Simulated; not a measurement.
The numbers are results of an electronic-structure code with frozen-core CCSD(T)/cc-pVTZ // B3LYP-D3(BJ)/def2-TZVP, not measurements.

Input:
```yaml
crystal:
  periodic: [false, false, false]
  atoms:
    - { symbol: C, position_ang: [1.939844, -0.39087, -0.229452] }
    - { symbol: B, position_ang: [0.786123, 0.390846, 0.491735] }
    - { symbol: B, position_ang: [-0.710708, 0.701213, -0.121514] }
    - { symbol: C, position_ang: [-1.98017, -0.209657, 0.02358] }
    - { symbol: H, position_ang: [1.729441, -0.73513, -1.242321] }
    - { symbol: H, position_ang: [2.207871, -1.262422, 0.381181] }
    - { symbol: H, position_ang: [2.84791, 0.222819, -0.25107] }
    - { symbol: H, position_ang: [1.040341, 0.79585, 1.596948] }
    - { symbol: H, position_ang: [-0.868116, 1.722531, -0.739858] }
    - { symbol: H, position_ang: [-2.797404, 0.36796, 0.471613] }
    - { symbol: H, position_ang: [-1.851693, -1.128424, 0.596327] }
    - { symbol: H, position_ang: [-2.343441, -0.474717, -0.977167] }
basis:
  gaussian: { orbitals: cc-pVTZ }
correlation:
  method: ccsd_t
```

Output:

```
Functional definition: HF
1292 factors; integrals over basis functions are off by at most 9.9e-4 eV
mean field evaluation 1: about -3528.1099 eV, gradient 3.4e1 eV
mean field evaluation 2: about -3528.1081 eV, gradient 3.4e1 eV
mean field evaluation 4: about -3531.3825 eV, gradient 3.2e0 eV
mean field evaluation 8: about -3531.4287 eV, gradient 1.3e-1 eV
mean field evaluation 16: about -3531.4319 eV, gradient 4.2e-1 eV
mean field -3531.42888063 eV, -129.7776176747 hartree, gradient 4.8e-6 eV, S^2 0.000000; 0 other end points of the search recorded, 0 dependent functions left out
4 core orbitals not correlated
reference -3531.42888063 eV, -129.7776176747 hartree; 11, 11 occupied and 217, 217 virtual orbitals, 1292 factors
second order -15.10973989 eV of doubles, -0.00000000 eV of singles
cycle   1  -16.13158463 eV  change    -1.0e0 eV  update   7.9e-2
cycle   2  -16.54844355 eV  change   -4.2e-1 eV  update   2.4e-2
cycle   3  -16.60021709 eV  change   -5.2e-2 eV  update   9.6e-3
cycle   4  -16.59579777 eV  change    4.4e-3 eV  update   2.9e-3
cycle   5  -16.59500028 eV  change    8.0e-4 eV  update   1.3e-3
cycle   6  -16.59484809 eV  change    1.5e-4 eV  update   4.2e-4
cycle   7  -16.59479549 eV  change    5.3e-5 eV  update   1.2e-4
cycle   8  -16.59481656 eV  change   -2.1e-5 eV  update   4.5e-5
cycle   9  -16.59481680 eV  change   -2.4e-7 eV  update   1.5e-5
perturbative correction -0.59595956 eV, -0.0219011099 hartree
Total energy: -3548.61965699 eV, -130.4093670536 hartree
```

Cost: very roughly 3 core-minutes.
